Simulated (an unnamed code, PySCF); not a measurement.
Reaction 2 R1 → P1, each structure at its B3LYP-D3(BJ)/def2-TZVP stationary point, reached from a drawn start (curvature not checked).
R1, N2 (SMILES N#N) (charge 0, multiplicity 1):
```xyz
2

N      0.00000     0.00000     0.54545
N      0.00000     0.00000    -0.54545
```
P1, N4 (SMILES N#N.N#N) (charge 0, multiplicity 1):
```xyz
4

N      0.0000     0.5454    -1.8258
N      0.0000    -0.5454    -1.8258
N      0.0000     0.5454     1.8258
N      0.0000    -0.5454     1.8258
```

| level | reaction energy (kJ/mol) | minus CCSD(T)/CBS(aug-cc-pVTZ, aug-cc-pVQZ) |
|---|---|---|
| HF/aug-cc-pVTZ | 1.2 | 2.1 |
| PBE-D3(BJ)/def2-TZVPPD | -1.7 | -0.7 |
| revPBE/def2-TZVPPD | 1.3 | 2.2 |
| revPBE-D4/def2-TZVPPD | -1.3 | -0.4 |
| r2SCAN/def2-TZVPPD | -0.3 | 0.6 |
| r2SCAN-D4/def2-TZVPPD | -0.9 | 0.0 |
| B3LYP/def2-TZVPPD | 1.4 | 2.4 |
| BHLYP/def2-TZVPPD | 0.7 | 1.7 |
| BHLYP-D4/def2-TZVPPD | -1.0 | -0.1 |
| M06-2X/def2-TZVPPD | -0.6 | 0.4 |
| CAM-B3LYP/def2-TZVPPD | 0.5 | 1.5 |
| CAM-B3LYP-D3(BJ)/def2-TZVPPD | -1.2 | -0.2 |
| B2PLYP-D3(BJ)/def2-TZVPPD | -1.0 | 0.0 |
| B2PLYP-D4/def2-TZVPPD | -0.9 | 0.1 |
| MP2/aug-cc-pVTZ | -1.8 | -0.9 |
| CCSD/aug-cc-pVDZ | -1.3 | -0.4 |
| CCSD/aug-cc-pVQZ | -0.7 | 0.3 |
| CCSD(T)/aug-cc-pVTZ | -1.3 | -0.4 |
| CCSD(T)/aug-cc-pVQZ | -1.1 | -0.1 |
| CCSD(T)/CBS(aug-cc-pVTZ, aug-cc-pVQZ) | -0.9 | 0.0 |

 The comparison column counts from a level with limits of its own.

P less R. No zero-point or thermal terms. One arrangement of each flexible species, with no search for the lowest. No counterpoise correction.

Cores are frozen in the correlated methods. CBS(a, b) extrapolates the correlation energy as X⁻³ and adds the Hartree–Fock energy of set b.

Programs: unnamed code (Gaussian basis) for Hartree–Fock, density functionals and correlated methods; PySCF for M06-2X and the D3/D4 terms. Each number belongs to the level named beside it.

The unnamed code is a first-principles code.
